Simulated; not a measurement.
Values are calculated unless marked as measured or tabulated.
Species: At III. Configuration: [Hg] 6p2 7p1 (not the ground configuration). Code: a radial shooting solver on a logarithmic mesh with Libxc functionals. Model: non-relativistic Kohn-Sham, PBE, spin-unpolarised, spherical densities, point nucleus; relativity is left out, which matters for an element this heavy.

Local quantities along the radius. ELF = 1/(1 + alpha^2) is the electron localisation function; alpha = (tau - tau_W)/tau_unif compares the Pauli kinetic energy density with that of the uniform gas; s = |grad rho|/(2 (3 pi^2)^(1/3) rho^(4/3)) is the reduced gradient.

r (bohr)	ELF	alpha	s
0.0005886	0.999	0.02256	0.3730
0.0006907	0.999	0.02309	0.3752
0.0008171	0.999	0.02376	0.3778
0.0009588	0.999	0.02454	0.3808
0.001125	0.999	0.02549	0.3844
0.00132	0.999	0.02666	0.3886
0.001562	0.999	0.02817	0.3939
0.001833	0.999	0.02998	0.3998
0.002151	0.999	0.03225	0.4069
0.002545	0.999	0.03530	0.4158
0.002986	0.998	0.03907	0.4259
0.003504	0.998	0.04403	0.4380
0.004112	0.997	0.05065	0.4525
0.004865	0.996	0.06025	0.4707
0.005709	0.995	0.07317	0.4916
0.006699	0.992	0.09183	0.5163
0.007925	0.985	0.1213	0.5470
0.0093	0.973	0.1651	0.5808
0.01091	0.948	0.2345	0.6178
0.01281	0.893	0.3467	0.6543
0.01515	0.775	0.5383	0.6820
0.01778	0.602	0.8132	0.6803
0.02086	0.431	1.148	0.6276
0.02468	0.338	1.400	0.5089
0.02896	0.352	1.358	0.3751
0.03399	0.455	1.093	0.2860
0.03988	0.597	0.8224	0.2689
0.04718	0.696	0.6612	0.3088
0.05537	0.706	0.6457	0.3716
0.06497	0.624	0.7762	0.4269
0.07686	0.470	1.062	0.4292
0.09019	0.380	1.277	0.3459
0.1058	0.431	1.148	0.2456
0.1242	0.579	0.8525	0.2306
0.1469	0.682	0.6827	0.3068
0.1724	0.638	0.7532	0.4108
0.2023	0.440	1.128	0.4541
0.2394	0.308	1.499	0.3119
0.2809	0.435	1.139	0.1666
0.3296	0.650	0.7339	0.2008
0.3868	0.728	0.6120	0.3320
0.4576	0.643	0.7445	0.5028
0.537	0.406	1.209	0.6114
0.6302	0.267	1.656	0.4907
0.7454	0.437	1.136	0.3078
0.8748	0.676	0.6921	0.3525
1.027	0.714	0.6336	0.5062
1.205	0.589	0.8353	0.6852
1.425	0.377	1.286	0.8200
1.672	0.286	1.578	0.8226
1.962	0.371	1.302	0.8185
2.322	0.530	0.9417	1.009
2.724	0.439	1.130	1.406
3.197	0.094	3.107	1.840
3.752	0.016	7.748	1.555
4.438	0.037	5.101	0.7607
5.208	0.167	2.237	0.9962
6.112	0.240	1.777	1.808
7.23	0.150	2.382	3.203
8.484	0.049	4.390	5.850
9.956	0.008	11.03	11.99
11.68	0.001	38.87	28.17

On this mesh the ELF has minima near r = 0.025, 0.090, 0.24, 0.63, 1.7, 3.8 bohr, which separate the shells, and maxima near 0.055 (0.71), 0.15 (0.68), 0.39 (0.73), 1.0 (0.71), 2.3 (0.53), 6.1 (0.24).

Cost: the calculation behind this took 0.16 s (wall time) on one thread (processor not recorded).
